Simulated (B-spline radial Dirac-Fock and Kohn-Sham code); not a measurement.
**X-ray emission lines of Lr⁴⁶⁺**

System: the Lr⁴⁶⁺ ion, [Kr] 4d10 4f11.

Input of the calculation (task.json; shells as n, l, electrons):

```json
{"items": [{
  "Z": 103,
  "q": 46,
  "cfg": [[1, 0, 2], [2, 0, 2], [2, 1, 6], [3, 0, 2], [3, 1, 6], [3, 2, 10], [4, 0, 2], [4, 1, 6], [4, 2, 10], [4, 3, 11]],
  "A": 266,
  "rrms": 5.9465,
  "do": ["binding"]
}]}
```

Run with: `python xray_run.py task.json out`

The computed values come from a B-spline atomic structure program: ΔSCF Dirac-Fock with Breit, self-energy and vacuum polarisation, finite nucleus, configuration average. A line energy is the difference of two single-hole energies; the list is a selection of electric-dipole transitions between resolved j subshells. No correlation.

| line | energy (keV) | wavelength (Å) |
| --- | --- | --- |
| Kβ2' (K-N3) | 151.652 | 0.081756 |
| Kβ2'' (K-N2) | 151.175 | 0.082014 |
| Kβ1 (K-M3) | 147.172 | 0.084244 |
| Kβ3 (K-M2) | 145.547 | 0.085185 |
| Kα1 (K-L3) | 130.629 | 0.094913 |
| Kα2 (K-L2) | 123.877 | 0.10009 |
| Lγ3 (L1-N3) | 28.759 | 0.43112 |
| Lγ2 (L1-N2) | 28.282 | 0.43839 |
| Lγ1 (L2-N4) | 28.100 | 0.44122 |
| Lγ5 (L2-N1) | 27.088 | 0.45770 |
| Lβ3 (L1-M3) | 24.279 | 0.51066 |
| Lβ1 (L2-M4) | 23.975 | 0.51714 |
| Lβ4 (L1-M2) | 22.654 | 0.54730 |
| Lβ2 (L3-N5) | 21.434 | 0.57844 |
| Lβ15 (L3-N4) | 21.348 | 0.58077 |
| Lη (L2-M1) | 21.222 | 0.58422 |
| Lβ6 (L3-N1) | 20.336 | 0.60966 |
| Lα1 (L3-M5) | 17.525 | 0.70745 |
| Lα2 (L3-M4) | 17.223 | 0.71987 |
| Lℓ (L3-M1) | 14.470 | 0.85682 |
